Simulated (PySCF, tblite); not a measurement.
Isomers of C4H11ClSi2, one GFN2-xTB conformer each. Single-point energies are computed at PBE0/pcSseg-1 (PySCF, gas phase, no added dispersion term), electronic only.

Question: Rank them by PBE0/pcSseg-1 energy, lowest first (kcal/mol).
A. `[Cl:1][CH2:2][Si@@H:3]1[CH2:4][CH2:5][CH2:6][SiH2:7]1` with Cl1–C2–Si3–C4 65°, C2–Si3–C4–C5 -147°, Si3–C4–C5–C6 53°, C4–C5–C6–Si7 -53°, C5–C6–Si7–Si3 26°
B. `[CH3:1][C@@H:2]1[SiH2:3][CH2:4][Si@H:5]1[CH2:6][Cl:7]` with C4–Si5–C6–Cl7 -74°
C. `[CH3:1][Si@H:2]1[CH2:3][Si@@H:4]([CH2:5][Cl:6])[CH2:7]1` with C3–Si4–C5–Cl6 -71°

Answer: C (0.0), A (8.6), B (13.8).

GFN2-xTB itself gives, in the same order: 17.0, 0.0, 14.0. GFN2-xTB puts ClC[Si@@H]1CCC[SiH2]1 lowest instead; measured from each level's own lowest isomer, the values differ by up to 17.0 kcal/mol (C[Si@H]1C[Si@@H](CCl)C1: 17.0 against 0.0).

Question: Which frontier levels, dipoles and rotational constants go with these structures?

Answer: 
```json
{"SMILES": "C[Si@H]1C[Si@@H](CCl)C1", "HOMO (eV, PBE0/pcSseg-1)": "-7.61", "LUMO (eV)": "0.19", "dipole (D)": "2.23", "A, B, C (MHz)": "2779, 719.1, 676.9"}
{"SMILES": "ClC[Si@@H]1CCC[SiH2]1", "HOMO (eV, PBE0/pcSseg-1)": "-7.70", "LUMO (eV)": "-0.21", "dipole (D)": "1.56", "A, B, C (MHz)": "2093, 962.1, 890.5"}
{"SMILES": "C[C@@H]1[SiH2]C[Si@H]1CCl", "HOMO (eV, PBE0/pcSseg-1)": "-7.45", "LUMO (eV)": "-0.10", "dipole (D)": "2.00", "A, B, C (MHz)": "2821, 745.6, 642.1"}
```

Question: What happens when harmonic zero-point energies from GFN2-xTB frequencies are added?

Answer: 
| SMILES | ZPE (kcal/mol) | electronic (kcal/mol) | with ZPE (kcal/mol) |
| --- | --- | --- | --- |
| C[Si@H]1C[Si@@H](CCl)C1 | 84.4 | 0.0 | 0.0 |
| ClC[Si@@H]1CCC[SiH2]1 | 85.1 | 8.6 | 9.2 |
| C[C@@H]1[SiH2]C[Si@H]1CCl | 83.8 | 13.8 | 13.1 |

The zero-point energies span 1.3 kcal/mol. The order is unchanged.

Wall-clock times with 18 atoms in the input: PBE0/pcSseg-1 NMR shielding in PySCF (3 runs), 77 s to 1.9 min each. They ran on one thread of Arm Neoverse N1 or Intel Xeon at 2.5 GHz. The hosts were shared with other jobs.
